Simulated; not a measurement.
The americium ion Am33+, configuration [Kr] 4d10 4f14 5s2.

Method: scalar-relativistic Kohn-Sham, exchange-only LDA, spin-polarised, spherical densities, point nucleus; computed with a radial shooting solver on a logarithmic mesh with Libxc functionals.

Energy parts (eV):
part                   energy
total              -812628.92
kinetic             973505.58
electron-nucleus  -2009161.31
Hartree             234944.79
exchange            -11917.98

Orbitals (lengths in bohr, moments of r in powers of bohr):
orbital  occ.  eigenvalue (eV)  <1/r>      <r^2>
1s          2        -126594.7  130.6  0.0002383
2s          2        -24781.54  30.78   0.003545
2p          6        -20516.51  25.17   0.003229
3s          2        -7047.519  11.32    0.02267
3p          6        -5872.519  9.755    0.02462
3d         10        -4911.304  9.021    0.02051
4s          2        -2523.341  4.994     0.1023
4p          6        -2135.389  4.366     0.1195
4d         10        -1766.680  3.968     0.1275
4f         14        -1385.527  3.658     0.1188
5s          2        -1219.394  2.503     0.3676

The highest occupied level is 5s at -1219.4 eV. The density falls to 0.001 e/bohr^3 at r = 1.24 bohr.

Cost: the run behind this took 0.25 s (wall time) on one thread (processor not recorded).
